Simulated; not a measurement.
The numbers below are computed, except where a source is named.
The fermium ion Fm6+, configuration [Rn] 5f8. Code: a radial shooting solver on a logarithmic mesh with Libxc functionals. Model: scalar-relativistic Kohn-Sham, exchange-only LDA, spin-polarised, spherical densities, point nucleus; open shells are filled with parallel spins first (spin-orbit coupling, left out, can overturn this in heavy ions).

Normalised radial functions P(r) = r R(r), r in bohr:

```
   r/bohr * 5f up (the largest magnitude, 1.06, reaches the edge; | marks zero)
0.0006681                             *
 0.001029                             *
 0.001598                             *
 0.002461                             *
 0.003791                             *
 0.005839                             *
 0.008995                             *
  0.01385                             *
  0.02151                             *
  0.03314                             *
  0.05104                             |*
  0.07862                             |   *
   0.1211                             |         *
    0.188                             |              *
   0.2896                             |         *
   0.4461                   *         |
   0.6872  *                          |
    1.059    *                        |
    1.644                  *          |
    2.532                           * |
      3.9                             *
```

5f up: eigenvalue -88.808 eV, 1 radial node at r = 0.369 bohr, <r> = 0.963 bohr, 90 % of the charge inside 1.47 bohr.

Time and hardware: the calculation behind this took 0.38 s of wall time on one thread (processor not recorded).
